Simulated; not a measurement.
Compare A (`B[SiH](S)[SiH2]C`) with its isomer B (`BS[SiH2][SiH2]C`).

Gas-phase electronic energies from the program, PBE0-D4/def2-TZVP geometries. CCSD(T)/CBS is the MP2 limit (def2-TZVPP, def2-QZVPP) plus CCSD(T) − MP2 in def2-TZVPP, frozen cores. DFT in def2-TZVPP. B3LYP here is the variant with VWN-RPA as its local correlation; programs differ in this. Each species was taken in one conformer, which may not be the lowest.

A:

```xyz
14

B     1.664   -0.265   -1.651
Si   -0.063   -1.040   -1.049
S     0.112   -2.671    0.358
Si   -1.202    0.742    0.001
C    -0.433    1.085    1.677
H     2.620   -0.248   -0.932
H     1.741    0.306   -2.699
H    -0.914   -1.584   -2.142
H     1.096   -2.090    1.065
H    -2.629    0.341    0.154
H    -1.161    1.966   -0.851
H    -0.983    1.868    2.203
H     0.605    1.408    1.575
H    -0.453    0.182    2.293
```

B:

Z-matrix (Å, degrees):
```
Si
S 1 2.170
Si 1 2.339 2 109.0
H 1 1.489 2 105.3 3 119.4
H 1 1.486 2 108.9 3 -124.3
B 2 1.773 1 100.6 3 68.9
C 3 1.874 1 109.9 2 54.8
H 3 1.491 1 109.2 2 176.7
H 3 1.489 1 108.0 2 -66.1
H 6 1.193 2 116.8 1 -179.9
H 6 1.194 2 121.5 1 0.3
H 7 1.092 3 110.9 1 62.1
H 7 1.092 3 110.4 1 -57.8
H 7 1.092 3 110.7 1 -177.8
```

Q: Which is lower in electronic energy at CCSD(T)/CBS, and by how much? (Estimate.)

A: Computed: B, by 26.5 kcal/mol.

Q: Give E(B) − E(A) in kcal/mol with PBE0-D4, MP2/def2-TZVPP, PBE-D4, HF/def2-TZVPP, CCSD(T)/def2-TZVPP, r2SCAN-D4, B3LYP. (An estimate is asked.)

A: the program gave: PBE0-D4 -25.8, MP2/def2-TZVPP -28.3, PBE-D4 -25.6, HF/def2-TZVPP -25.9, CCSD(T)/def2-TZVPP -26.5, r2SCAN-D4 -26.3, B3LYP -26.2. None reverses the order clearly.

Largest T1 diagnostic: 0.014.

Wall times of runs on species here (14 atoms): PBE-D4/def2-TZVPP single point (2 runs), 1.7 to 4.2 s each; PBE0-D4/def2-TZVPP single point (2 runs), 2.1 to 5.5 s each; r2SCAN-D4/def2-TZVPP single point (2 runs), 2.7 to 8 s each; MP2/def2-QZVPP single point (2 runs), 15 to 44 s each; PBE0-D4/def2-TZVP relaxation (2 runs), 22 to 64 s each; CCSD(T)/def2-TZVPP single point (2 runs), 4.2 to 19 min each. They ran on 4 threads of AMD EPYC 9R45 or Arm Neoverse V1. The hosts were shared, and the program was a development build.
